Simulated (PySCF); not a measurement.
Computed XPS line lists of a few unrelated compounds.

Method: delta-SCF UKS SCAN, pcX-2 on the ionised atom, pcseg-1 elsewhere, spin-free X2C (PySCF 2.14.0). Geometries: PBE0-D3(BJ)/def2-SVP; isolated species, one conformer each.

Line lists (1s up to Mg, 2p3/2 beyond; areas count atoms within a level, one atom standing for each set equivalent by bonding):
1. C 1s: 289.48 (area 1), 290.05 (area 1), 290.14 (area 1), 291.58 (area 1), 292.40 (area 1), 292.46 (area 1) eV; O 1s: 538.89 eV
2. C 1s: 297.05 eV; N 1s: 404.66 eV; F 1s: 693.59 eV; Si 2p3/2: 107.38 (area 1), 107.41 (area 1) eV; P 2p3/2: 136.58 eV
3. C 1s: 290.16 (area 1), 290.26 (area 1), 290.58 (area 1), 290.85 (area 1), 290.96 (area 1), 291.48 (area 1), 293.35 (area 1) eV; N 1s: 405.47 eV; O 1s: 536.58 eV

Structures:
A. `C=C(C#CC)OC`
B. `C/C=C\CCNC(C)=O`
C. `FC(F)(F)[Si@H](P)N[SiH3]`

**Question.** Which list belongs to which compound?

**Answer.** 
- 1 = A: no other candidate has this set of levels. C 1s: 289.48 terminal =CH2 carbon, 290.05 alkyne carbon, 290.14 alkyne carbon, 291.58 propargylic carbon, 292.40 methoxy carbon, 292.46 vinylic carbon bearing oxygen; O 1s: 538.89 ether oxygen.
- 2 = C: no other candidate has this set of levels. C 1s: 297.05 CF3 carbon; N 1s: 404.66 nitrogen bridging silicon atoms; F 1s: 693.59 fluorine of a CF3 group (×3); Si 2p3/2: 107.38 SiH3 silicon, 107.41 SiH silicon; P 2p3/2: 136.58 three-coordinate phosphorus.
- 3 = B: no other candidate has this set of levels. C 1s: 290.16 alkene CH carbon, 290.26 alkene CH carbon, 290.58 allylic carbon, 290.85 allylic carbon, 290.96 methyl carbon next to a carbonyl, 291.48 sp3 carbon bound to nitrogen, 293.35 amide carbonyl carbon; N 1s: 405.47 amide nitrogen; O 1s: 536.58 amide oxygen.

The 2p values aren't plain energy differences: one relaxed spin-free 2p hole is combined with a matrix within the shell (ground-state 2p orbital-energy differences and spin–orbit coupling). 2p3/2, the mean of its two sublevels, lies a third of the splitting below the shell's mean and 2p1/2 two thirds above it; the statistical areas are 2:1. 3 of these hole states are spin-contaminated (⟨S²⟩ up to 0.91, against 0.75; counted from 0.85) and less certain.

Timing: 3 timed runs behind this (inputs of 15 to 22 atoms) took 57 s to 4 min of wall time each, on one thread (processor not recorded).
